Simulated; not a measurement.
## Nudged elastic band run: AlH5O5

Input file:

```yaml
crystal:
  periodic: [false, false, false]
  atoms:
    - { symbol: Al, position_ang: [0.138209, -0.558279, -0.004791] }
    - { symbol: O, position_ang: [1.833372, -0.170883, -0.013644] }
    - { symbol: O, position_ang: [-0.567133, -1.88633, 0.834192] }
    - { symbol: O, position_ang: [-0.816224, -0.050723, -1.400088] }
    - { symbol: H, position_ang: [0.800799, 1.581096, 0.728107] }
    - { symbol: O, position_ang: [-0.1097, 1.221874, 0.876132] }
    - { symbol: O, position_ang: [-0.966401, 2.075337, 0.056674] }
    - { symbol: H, position_ang: [2.538353, -0.758921, -0.319846] }
    - { symbol: H, position_ang: [-0.152899, -2.272902, 1.619997] }
    - { symbol: H, position_ang: [-1.576453, -0.589745, -1.671978] }
    - { symbol: H, position_ang: [-1.121824, 1.409578, -0.704655] }
basis:
  gaussian: { orbitals: def2-SVP }
hamiltonian:
  xc: pbe
  dispersion: d4
neb:
  order_check: false
  images: 5
  f_tol: 0.05
  max_iterations: 60
  final_atoms:
    - { symbol: Al, position_ang: [-0.27444305, -0.60362962, 0.1110536] }
    - { symbol: O, position_ang: [1.51747569, 0.17588759, -0.00414924] }
    - { symbol: O, position_ang: [-0.45810145, -2.06268562, 1.00534308] }
    - { symbol: O, position_ang: [-0.36534905, -0.69052862, -1.62368909] }
    - { symbol: H, position_ang: [1.19191257, 1.12954157, 0.13450157] }
    - { symbol: O, position_ang: [-0.96941227, 0.85033844, 0.94025963] }
    - { symbol: O, position_ang: [-0.13692444, 2.01426323, 0.582034] }
    - { symbol: H, position_ang: [1.68678315, 0.08399319, -0.96773774] }
    - { symbol: H, position_ang: [-0.53343424, -2.04013368, 1.97157481] }
    - { symbol: H, position_ang: [-0.94686772, -1.32018916, -2.0756422] }
    - { symbol: H, position_ang: [-0.71154019, 2.46324468, -0.07344843] }
  initial_path:
    images:
      - { positions_ang: [[0.138209, -0.558279, -0.004791], [1.833372, -0.170883, -0.013644], [-0.567133, -1.88633, 0.834192], [-0.816224, -0.050723, -1.400088], [0.800799, 1.581096, 0.728107], [-0.1097, 1.221874, 0.876132], [-0.966401, 2.075337, 0.056674], [2.538353, -0.758921, -0.319846], [-0.152899, -2.272902, 1.619997], [-1.576453, -0.589745, -1.671978], [-1.121824, 1.409578, -0.704655]] }
      - { positions_ang: [[0.01909192, -0.63742789, 3.971e-05], [1.83722053, -0.14881023, 0.02907522], [-0.56005627, -1.9135855, 0.92580532], [-0.82081338, -0.22377023, -1.43219364], [0.86520872, 1.28850339, 0.69140031], [-0.12360655, 1.20992143, 0.89145475], [-0.75435171, 2.10605678, 0.00931056], [2.41501161, -0.39811001, -0.43866077], [-0.21638842, -2.27471427, 1.73945537], [-1.48521015, -0.67523627, -1.87000055], [-1.1760073, 1.66727481, -0.54558627]] }
      - { positions_ang: [[-0.10002516, -0.71657677, 0.00487041], [1.84106906, -0.12673745, 0.07179444], [-0.55297954, -1.94084099, 1.01741864], [-0.82540276, -0.39681746, -1.46429928], [0.92961845, 0.99591078, 0.65469361], [-0.1375131, 1.19796886, 0.9067775], [-0.54230242, 2.13677656, -0.03805288], [2.29167022, -0.03729902, -0.55747555], [-0.27987783, -2.27652655, 1.85891373], [-1.3939673, -0.76072755, -2.0680231], [-1.23019061, 1.92497161, -0.38651754]] }
      - { positions_ang: [[-0.21914224, -0.79572566, 0.00970112], [1.8449176, -0.10466468, 0.11451366], [-0.5459028, -1.96809649, 1.10903197], [-0.82999214, -0.5698647, -1.49640492], [0.99402817, 0.70331817, 0.61798692], [-0.15141965, 1.18601628, 0.92210026], [-0.33025314, 2.16749634, -0.08541632], [2.16832883, 0.32351196, -0.67629032], [-0.34336725, -2.27833882, 1.9783721], [-1.30272446, -0.84621882, -2.26604565], [-1.28437391, 2.18266842, -0.22744881]] }
      - { positions_ang: [[-0.23757584, -0.73169365, 0.04348528], [1.73577029, -0.01114726, 0.07495936], [-0.51663569, -1.9996262, 1.07446901], [-0.67511111, -0.610086, -1.53883297], [1.05998964, 0.84539263, 0.45682514], [-0.42408386, 1.07412367, 0.92815338], [-0.26581024, 2.11641864, 0.13706712], [2.0078136, 0.24367237, -0.77343946], [-0.40672291, -2.19893711, 1.97610634], [-1.18410555, -1.00420893, -2.20257783], [-1.09342934, 2.27619384, -0.17611535]] }
      - { positions_ang: [[-0.25600945, -0.66766163, 0.07726944], [1.62662299, 0.08237017, 0.03540506], [-0.48736857, -2.03115591, 1.03990604], [-0.52023008, -0.65030731, -1.58126103], [1.1259511, 0.9874671, 0.29566336], [-0.69674806, 0.96223106, 0.93420651], [-0.20136734, 2.06534093, 0.35955056], [1.84729837, 0.16383278, -0.8705886], [-0.47007858, -2.11953539, 1.97384057], [-1.06548663, -1.16219904, -2.13911002], [-0.90248476, 2.36971926, -0.12478189]] }
      - { positions_ang: [[-0.27444305, -0.60362962, 0.1110536], [1.51747569, 0.17588759, -0.00414924], [-0.45810145, -2.06268562, 1.00534308], [-0.36534905, -0.69052862, -1.62368909], [1.19191257, 1.12954157, 0.13450157], [-0.96941227, 0.85033844, 0.94025963], [-0.13692444, 2.01426323, 0.582034], [1.68678315, 0.08399319, -0.96773774], [-0.53343424, -2.04013368, 1.97157481], [-0.94686772, -1.32018916, -2.0756422], [-0.71154019, 2.46324468, -0.07344843]] }
```

Launched with:

```bash
$ dft run input.yaml --threads 2 --pin off --max-ram 3072MiB --backend cpu --events-out ev --progress --plain --runs-dir out
```

Output, in part (warnings, iteration lines, the closing report on the highest movable image, with atoms numbered from 0):

```
NEB end point (image 0): max|allowed force component| = 1.783e-2 eV/Å (the criterion of neb.relax_end_points is 1.000e-2)
NEB end point (image 6): max|allowed force component| = 2.071e-2 eV/Å (the criterion of neb.relax_end_points is 1.000e-2)
NEB iter   1: max|band force component| = 1.624e1 eV/Å  barrier→ = 3.9287 eV  barrier← = 3.9068 eV  Δτ_max = 0.1943 Å  (200 SCF iters)
NEB iter   2: max|band force component| = 2.383e0 eV/Å  barrier→ = 0.8970 eV  barrier← = 0.8751 eV  Δτ_max = 0.1937 Å  (163 SCF iters)
NEB iter   3: max|band force component| = 1.761e0 eV/Å  barrier→ = 0.7996 eV  barrier← = 0.7777 eV  Δτ_max = 0.1018 Å  (159 SCF iters)
NEB iter   4: max|band force component| = 5.330e-1 eV/Å  barrier→ = 0.6947 eV  barrier← = 0.6728 eV  Δτ_max = 0.1086 Å  (143 SCF iters)
NEB iter   5: max|band force component| = 3.313e-1 eV/Å  barrier→ = 0.6646 eV  barrier← = 0.6427 eV  CI = image 3  Δτ_max = 0.1525 Å  (144 SCF iters)
NEB iter   6: max|band force component| = 4.827e-1 eV/Å  barrier→ = 0.6092 eV  barrier← = 0.5873 eV  CI = image 3  Δτ_max = 0.0766 Å  (149 SCF iters)
NEB iter   7: max|band force component| = 3.988e-1 eV/Å  barrier→ = 0.5706 eV  barrier← = 0.5487 eV  CI = image 3  Δτ_max = 0.0762 Å  (143 SCF iters)
NEB iter   8: max|band force component| = 2.721e-1 eV/Å  barrier→ = 0.5412 eV  barrier← = 0.5193 eV  CI = image 3  Δτ_max = 0.0766 Å  (145 SCF iters)
NEB iter   9: max|band force component| = 3.112e-1 eV/Å  barrier→ = 0.5271 eV  barrier← = 0.5052 eV  CI = image 3  Δτ_max = 0.0383 Å  (146 SCF iters)
NEB iter  10: max|band force component| = 1.972e-1 eV/Å  barrier→ = 0.5218 eV  barrier← = 0.4999 eV  CI = image 3  Δτ_max = 0.0764 Å  (146 SCF iters)
NEB iter  11: max|band force component| = 1.772e-1 eV/Å  barrier→ = 0.5118 eV  barrier← = 0.4899 eV  CI = image 3  Δτ_max = 0.1538 Å  (146 SCF iters)
NEB iter  12: max|band force component| = 1.810e-1 eV/Å  barrier→ = 0.4902 eV  barrier← = 0.4683 eV  CI = image 3  Δτ_max = 0.1518 Å  (148 SCF iters)
NEB iter  13: max|band force component| = 2.486e-1 eV/Å  barrier→ = 0.4676 eV  barrier← = 0.4457 eV  CI = image 3  Δτ_max = 0.1515 Å  (146 SCF iters)
NEB iter  14: max|band force component| = 2.865e-1 eV/Å  barrier→ = 0.4503 eV  barrier← = 0.4284 eV  CI = image 3  Δτ_max = 0.0756 Å  (144 SCF iters)
NEB iter  15: max|band force component| = 5.601e-1 eV/Å  barrier→ = 0.4459 eV  barrier← = 0.4240 eV  CI = image 3  Δτ_max = 0.0382 Å  (144 SCF iters)
NEB iter  16: max|band force component| = 1.409e-1 eV/Å  barrier→ = 0.4421 eV  barrier← = 0.4202 eV  CI = image 3  Δτ_max = 0.0764 Å  (145 SCF iters)
NEB iter  17: max|band force component| = 8.552e-2 eV/Å  barrier→ = 0.4401 eV  barrier← = 0.4182 eV  CI = image 3  Δτ_max = 0.0761 Å  (147 SCF iters)
NEB iter  18: max|band force component| = 8.185e-2 eV/Å  barrier→ = 0.4388 eV  barrier← = 0.4169 eV  CI = image 3  Δτ_max = 0.0381 Å  (147 SCF iters)
NEB iter  19: max|band force component| = 4.458e-2 eV/Å  barrier→ = 0.4373 eV  barrier← = 0.4154 eV  CI = image 3  Δτ_max = 0.0380 Å  (148 SCF iters)
NEB iter  20: max|band force component| = 3.625e-2 eV/Å  barrier→ = 0.4363 eV  barrier← = 0.4144 eV  CI = image 3  Δτ_max = 0.0381 Å  (30 SCF iters)
NEB iter  21: max|band force component| = 4.708e-2 eV/Å  barrier→ = 0.4355 eV  barrier← = 0.4135 eV  CI = image 3  Δτ_max = 0.0370 Å  (30 SCF iters)
NEB iter  22: max|band force component| = 9.470e-2 eV/Å  barrier→ = 0.4346 eV  barrier← = 0.4127 eV  CI = image 3  Δτ_max = 0.0762 Å  (30 SCF iters)
NEB iter  23: max|band force component| = 9.609e-2 eV/Å  barrier→ = 0.4337 eV  barrier← = 0.4118 eV  CI = image 3  Δτ_max = 0.0381 Å  (147 SCF iters)
NEB iter  24: max|band force component| = 5.150e-2 eV/Å  barrier→ = 0.4331 eV  barrier← = 0.4112 eV  CI = image 3  Δτ_max = 0.0361 Å  (147 SCF iters)
NEB iter  25: max|band force component| = 6.041e-2 eV/Å  barrier→ = 0.4328 eV  barrier← = 0.4109 eV  CI = image 3  Δτ_max = 0.0181 Å  (148 SCF iters)
NEB iter  26: max|band force component| = 7.835e-2 eV/Å  barrier→ = 0.4326 eV  barrier← = 0.4107 eV  CI = image 3  Δτ_max = 0.0091 Å  (147 SCF iters)
NEB iter  27: max|band force component| = 3.200e-2 eV/Å  barrier→ = 0.4325 eV  barrier← = 0.4106 eV  CI = image 3  Δτ_max = 0.0000 Å  (282 SCF iters)
Total energy: -16891.39228335 eV, -620.7472170162 hartree
Atom 0 at    -0.111950    -0.552648     0.119844 Å, force     0.003140    -0.001846     0.004014 eV/Å
Atom 1 at     1.730220    -0.079649     0.188878 Å, force     0.000028     0.006107    -0.004583 eV/Å
Atom 2 at    -0.570837    -2.000604     0.904780 Å, force    -0.000116    -0.004697    -0.002570 eV/Å
Atom 3 at    -0.783576    -0.162082    -1.434310 Å, force     0.002250    -0.000720    -0.004507 eV/Å
Atom 4 at     1.176199     0.860363     0.562311 Å, force    -0.001446    -0.002488     0.003972 eV/Å
Atom 5 at    -0.113125     1.130137     0.944800 Å, force    -0.003086     0.007943    -0.000604 eV/Å
Atom 6 at    -0.740200     2.125155     0.068803 Å, force     0.003940    -0.004547     0.007741 eV/Å
Atom 7 at     2.246622     0.084623    -0.621085 Å, force    -0.000406    -0.003236    -0.001899 eV/Å
Atom 8 at    -0.333955    -2.229593     1.814967 Å, force    -0.001773     0.004330     0.001876 eV/Å
Atom 9 at    -1.447229    -0.716119    -1.872392 Å, force    -0.001520     0.001298     0.000516 eV/Å
Atom 10 at    -1.052069     1.540518    -0.676497 Å, force    -0.001011    -0.002143    -0.003957 eV/Å
Dipole moment:     0.328798    -0.375001    -0.314012 e Å
```

The forces met the threshold. The band force fell under the threshold earlier too, but the program's further tests of the path sent the band on. A vibrational analysis at the climbing image gives one clearly imaginary mode, 505i cm⁻¹: a first-order saddle point. The orbitals stay closed-shell, which can raise the energy where a bond breaks towards radicals; this wasn't checked here.

Final band (atoms are numbered from 1 in the order of the input):

```csv
image,path coordinate (Å),energy (eV),H5–O6 (Å),O2–H5 (Å)
0,0.00,0.00,0.99,2.16
1,0.53,0.03,1.00,1.99
2,1.07,0.12,1.03,1.69
3,1.60,0.43,1.37,1.15
4,2.48,0.23,2.14,1.00
5,3.35,0.06,2.29,1.02
6,4.23,0.02,2.32,1.02
```

Run time: 5.2 min on 2 threads of Intel(R) Xeon(R) Platinum 8259CL CPU @ 2.50GHz (Skylake/Cascade Lake), with other jobs on the host, peak memory 0.17 GiB.
